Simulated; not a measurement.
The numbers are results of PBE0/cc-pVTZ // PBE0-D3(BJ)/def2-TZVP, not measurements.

Input:
```yaml
crystal:
  periodic: [false, false, false]
  atoms:
    - { symbol: B, position_ang: [-0.575202, -0.046192, 0.000204] }
    - { symbol: C, position_ang: [0.872779, -0.456881, 0.006886] }
    - { symbol: F, position_ang: [1.938505, 0.272699, -0.002315] }
    - { symbol: H, position_ang: [-1.410229, -0.893114, 0.011263] }
    - { symbol: H, position_ang: [-0.825853, 1.123488, -0.016039] }
basis:
  gaussian: { orbitals: cc-pVTZ }
hamiltonian:
  xc: pbe0
magnetization:
  spin_polarized: true
  initial_magnetization: 2
```

Output:

```
WARN dft: RAYON_NUM_THREADS=2 ignored (pool sized by the plan → 2); use --threads N
Functional definition: PBE0
651 factors; their error is unknown
mean field evaluation 1: about -4453.6881 eV, gradient 1.6e1 eV
mean field evaluation 2: about -4454.3739 eV, gradient 1.4e1 eV
mean field evaluation 4: about -4455.4428 eV, gradient 1.7e0 eV
mean field evaluation 8: about -4455.4553 eV, gradient 6.2e-2 eV
mean field evaluation 16: about -4455.4509 eV, gradient 2.2e-5 eV
mean field -4455.45088778 eV, -163.7348001129 hartree, gradient 2.3e-5 eV, S^2 2.004900; 0 other end points of the search recorded, 0 dependent functions left out
reference -4455.45091195 eV, -163.7348010011 hartree; 12, 10 occupied and 106, 108 virtual orbitals, 651 factors
Total energy: -4455.45091195 eV, -163.7348010011 hartree
```
